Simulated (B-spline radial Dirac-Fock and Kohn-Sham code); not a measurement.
Ionisation of each subshell: Po⁵⁺

System: the Po⁵⁺ ion, configuration [Xe] 4f14 5d10 6s1; nuclear rms radius 5.5628 fm (A = 209).

These are calculated numbers from an atomic code on a B-spline grid; the model is multi-electron Dirac-Fock with separately optimised hole states, Breit and Lamb-shift corrections added in first order. No correlation. Energies are counted from the vacuum level. Subshells whose hole state is unreliable or did not converge are left out.

All terms are in eV, carry their sign (relaxation lowers the binding energy) and add up to the binding energy; ⟨r⟩ is the mean radius of the orbital in the initial state.

```csv
subshell,−ε (Koopmans),relaxation,Gaunt,retardation,QED,binding energy,⟨r⟩ (bohr)
K,93792.6,-95.02,-387.21,36.62,-185.84,93161.2,0.016
L1,17126.9,-56.26,-44.79,3.33,-29.05,17000.2,0.065
L2,16435.2,-61.42,-76.40,7.78,-1.14,16304.0,0.053
L3,13975.2,-56.88,-50.44,11.41,-3.40,13875.9,0.062
M1,4272.4,-30.78,-8.41,0.58,-6.81,4227.0,0.168
M2,3961.2,-32.10,-14.63,1.26,-0.45,?,0.159
M3,3401.8,-29.60,-9.24,2.22,-0.88,3364.3,0.175
M4,2899.3,-32.91,-6.45,0.60,0.50,2861.0,0.152
M5,2782.2,-32.05,-4.43,0.66,0.20,2746.6,0.157
N1,1076.4,-12.48,-1.78,0.12,-1.73,1060.5,0.370
N2,939.5,-12.42,-3.19,0.27,-0.08,924.1,0.371
N3,798.9,-11.04,-1.80,0.50,-0.19,786.4,0.404
N4,576.6,-11.04,-0.91,0.07,0.14,564.9,0.407
N5,550.1,-10.61,-0.46,0.09,0.07,539.2,0.417
N6,259.2,-10.81,0.20,-0.08,0.11,248.7,0.425
N7,253.1,-10.58,0.39,-0.07,0.09,242.9,0.430
O2,201.1,-2.65,-0.54,0.04,0.00,198.0,0.867
O3,173.2,-2.14,-0.27,0.09,-0.02,170.8,0.947
O4,98.65,-1.54,-0.05,0.00,0.03,97.08,1.119
O5,94.92,-1.40,0.01,0.00,0.02,93.55,1.154
P1,69.42,-0.24,-0.06,0.00,-0.07,69.05,1.866
```

Question: Which binding energy belongs in the row of M2?

Answer: 3915.3 eV, the sum of the terms in that row (to rounding).

For the deepest level, K (1s), the Breit terms make up -0.376 % of the binding energy, QED -0.199 % and orbital relaxation -0.102 %.

Spin-orbit splittings: 2p 2428.1 eV, 3p 551.0 eV, 3d 114.5 eV, 4p 137.7 eV, 4d 25.69 eV, 4f 5.76 eV, 5p 27.16 eV, 5d 3.53 eV.

Going to the tabulated ground configuration of the next ion removes an electron from P1 (6s), computed at 69.05 eV. NIST lists 69.1 ± 2 eV as the ionisation energy of this species (theoretical), +0.05 eV from the computed value, within the stated uncertainty.
